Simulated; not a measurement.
Values are calculated unless marked as measured or tabulated.
Question: Isoelectronic series with 1 electrons, each ion in its NIST ground configuration. Level of theory: scalar-relativistic Kohn-Sham, SCAN, spin-polarised, spherical densities, finite nucleus; open shells are filled with parallel spins first (spin-orbit coupling, left out, can overturn this in heavy ions); meta-GGA in the generalised Kohn-Sham scheme; Fermi nuclear charge, rms radius of each element as measured or else 0.836 A^(1/3) + 0.57 fm (a radial shooting solver on a logarithmic mesh with Libxc functionals). Total energies (hartree) and orbital eigenvalues (hartree):

| ion | configuration | E (hartree) | 1s up |
|---|---|---|---|
| Sc20+ | 1s1 | -221.81654 | -217.4379 |
| Fe25+ | 1s1 | -341.10976 | -335.6631 |
| Kr35+ | 1s1 | -659.61058 | -651.9741 |
| Nb40+ | 1s1 | -860.23688 | -851.4705 |
| Pd45+ | 1s1 | -1089.65077 | -1079.725 |
| Sb50+ | 1s1 | -1348.98500 | -1337.865 |
| Ba55+ | 1s1 | -1639.5870 | -1627.232 |
| Pm60+ | 1s1 | -1963.0644 | -1949.426 |
| Dy65+ | 1s1 | -2321.3070 | -2306.330 |
| Os75+ | 1s1 | -3151.7723 | -3133.905 |
| Rn85+ | 1s1 | -4155.3390 | -4134.206 |
| Cm95+ | 1s1 | -5368.5630 | -5343.616 |

Estimate the row of Tl80+ (1s1).

Answer: E (hartree) -3630.0501; 1s up -3610.605.

Run times: 13 timed runs behind this needed 0.08 to 0.76 s of wall time each (median 0.24 s), on one thread (processor not recorded).
